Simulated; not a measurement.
Molecule: C₄H₉O (charge 0, doublet). It need not be the lowest isomer of its formula. 
Coordinates optimised at B3LYP-D3(BJ)/def2-TZVP:
SMILES: CC(C)C[O]
```xyz
14

C     -1.5872    -0.8095    -0.3891
C     -0.4879     0.0590     0.2198
C     -0.4238     1.4392    -0.4280
C      0.8632    -0.6557     0.1177
O      1.9248    -0.0221     0.6858
H     -2.5630    -0.3325    -0.2864
H     -1.6419    -1.7883     0.0932
H     -1.4097    -0.9716    -1.4562
H     -0.6949     0.1855     1.2881
H     -0.2590     1.3528    -1.5063
H      0.3920     2.0276    -0.0074
H     -1.3554     1.9872    -0.2768
H      0.8081    -1.6941     0.4940
H      1.1405    -0.7875    -0.9512
```
Charge 0, spin multiplicity 2.

Quantity: atomisation energy (electronic, to ground-state atoms), in kcal/mol. Cores are frozen in the correlated levels unless marked. UHF or UKS for open shells. No spin-orbit coupling. Non-relativistic unless marked X2C. The coupled-cluster limit lacks core correlation, which all-electron functionals hold. Basis-set limits of correlation are two-point, X^-3; Hartree-Fock from the larger set.

| level | program | atomisation energy (kcal/mol) |
|---|---|---|
| PBE0-D3(BJ)/def2-TZVPD | unnamed code + dftd3 | 1298.5 |
| PBE0-D4/def2-TZVPD | unnamed code + dftd4 | 1298.0 |
| B2GP-PLYP-D3(BJ)/def2-TZVPD | unnamed code + dftd3 | 1271.9 |
| B2GP-PLYP-D4/def2-TZVPD | unnamed code + dftd4 | 1271.1 |
| X2C-CCSD(T)/cc-pVTZ-DK | unnamed code | ___ |
| CCSD(T)/CBS(cc-pVTZ,cc-pVQZ) | unnamed code | ___ |

Question: What belongs in the gaps?

Answer: 
- X2C-CCSD(T)/cc-pVTZ-DK, atomisation energy (kcal/mol): 1258.0
- CCSD(T)/CBS(cc-pVTZ,cc-pVQZ), atomisation energy (kcal/mol): 1286.1
